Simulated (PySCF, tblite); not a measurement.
Isomers of C3H9NOSi2. Computed values, GFN2-xTB/tblite, gas phase, harmonic and unscaled. Against measured fundamentals such values can be off by several per cent, at times by over 20. Modes of hydrogen on silicon can be 10 to 20 % off. One conformer each.

Electronic energies: PBE0/pcSseg-1 single points on the GFN2-xTB geometries (PySCF, gas phase).

```
                  SMILES  electronic energy, lowest = 0 (kJ/mol)
N#C[C@H]([SiH3])CO[SiH3]                                   187.6
   CCO[Si@@H]([SiH3])C#N                                   116.9
      COC[SiH2][SiH2]C#N                                   245.7
  O[Si@@]1(N[SiH3])C=CC1                                     0.0
     O=CN[SiH]1C[SiH2]C1                                    26.5
```

How do GFN2-xTB zero-point energies change the relative energies?

```tsv
SMILES	ZPE (kJ/mol)	of it from modes above 1550 cm⁻¹	electronic (kJ/mol)	with ZPE, lowest = 0 (kJ/mol)	lowest mode (cm⁻¹)	rings
O[Si@@]1(N[SiH3])C=CC1	294.0	165.0	0.0	0.0	35	1
O=CN[SiH]1C[SiH2]C1	296.3	160.8	26.5	28.8	44	1
CCO[Si@@H]([SiH3])C#N	288.7	156.6	116.9	111.7	23	0
N#C[C@H]([SiH3])CO[SiH3]	278.9	148.9	187.6	172.5	40	0
COC[SiH2][SiH2]C#N	285.9	154.5	245.7	237.5	43	0
```

The zero-point energies span 17.4 kJ/mol, from `N#C[C@H]([SiH3])CO[SiH3]` to `O=CN[SiH]1C[SiH2]C1`. The order is unchanged.

And how do the electronic energies of GFN2-xTB itself compare?

`O[Si@@]1(N[SiH3])C=CC1` 0.0; `O=CN[SiH]1C[SiH2]C1` 94.0; `CCO[Si@@H]([SiH3])C#N` 87.3; `N#C[C@H]([SiH3])CO[SiH3]` 8.0; `COC[SiH2][SiH2]C#N` 262.4 kJ/mol, lowest = 0. Against the energies above, taken from the same isomer `O[Si@@]1(N[SiH3])C=CC1`, the largest difference is 179.6 kJ/mol.

What do entropy and thermal enthalpy add at 298.15 K and 1 bar (rigid rotor, harmonic oscillator, one conformer each)?

```json
{"SMILES": "O[Si@@]1(N[SiH3])C=CC1", "point group": "C1", "symmetry number": "1", "S (J/(mol K))": "420.5", "H − H(0) (kJ/mol)": "29.79", "ZPE + H − H(0) − TS (kJ/mol)": "198.4"}
{"SMILES": "O=CN[SiH]1C[SiH2]C1", "point group": "C1", "symmetry number": "1", "S (J/(mol K))": "402.6", "H − H(0) (kJ/mol)": "27.82", "ZPE + H − H(0) − TS (kJ/mol)": "204.1"}
{"SMILES": "N#C[C@H]([SiH3])CO[SiH3]", "point group": "C1", "symmetry number": "1", "S (J/(mol K))": "422.4", "H − H(0) (kJ/mol)": "30.00", "ZPE + H − H(0) − TS (kJ/mol)": "183.0"}
{"SMILES": "COC[SiH2][SiH2]C#N", "point group": "C1", "symmetry number": "1", "S (J/(mol K))": "434.8", "H − H(0) (kJ/mol)": "31.61", "ZPE + H − H(0) − TS (kJ/mol)": "187.8"}
```

Not tabulated: `CCO[Si@@H]([SiH3])C#N` (lowest mode only 23 cm⁻¹).

Wall time of the runs with 16 atoms in the input: PBE0/pcSseg-1 NMR shielding in PySCF (5 runs), 22 to 79 s each. They ran on one thread of various Arm Neoverse and Intel Xeon processors. The hosts were shared with other jobs, which can slow a run.
